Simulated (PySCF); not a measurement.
Series B-XY, Y = fluoro, computed as singlets and as triplets. Isolated molecules, 0 K electronic values unless said otherwise. One relaxed conformer stands for each flexible species; it need not be the lowest. Strings in code marks are SMILES.

Quantity: adiabatic spin-state energy, in kJ/mol. Levels without diffuse functions put anions too high.

Level 1: B3LYP-D3(BJ)/def2-TZVPD // B3LYP-D3(BJ)/def2-SVPD (PySCF)
Level 2: PBE-D3(BJ)/def2-TZVPD // B3LYP-D3(BJ)/def2-SVPD (PySCF)
Level 3: B3LYP/6-311+G** // B3LYP-D3(BJ)/def2-SVPD (PySCF)
Level 4: BP86/6-31G* // B3LYP-D3(BJ)/def2-SVPD (PySCF)

```json
[
 {"species": "`F[B-]S`: multiplicity 3 minus multiplicity 1", "level 2": "102.0", "level 3": "123.6", "level 4": "95.4"},
 {"species": "`C=C[B-]F`: multiplicity 3 minus multiplicity 1", "level 2": "0.96", "level 3": "8.07", "level 4": "-21.19"},
 {"species": "`N[B-]F`: multiplicity 3 minus multiplicity 1", "level 2": "183.7", "level 3": "186.6", "level 4": "157.0"}
]
```

**Question.** What does level 1 give for each?

**Answer.** 
- `F[B-]S`: multiplicity 3 minus multiplicity 1: 120.3
- `C=C[B-]F`: multiplicity 3 minus multiplicity 1: 10.63
- `N[B-]F`: multiplicity 3 minus multiplicity 1: 198.7
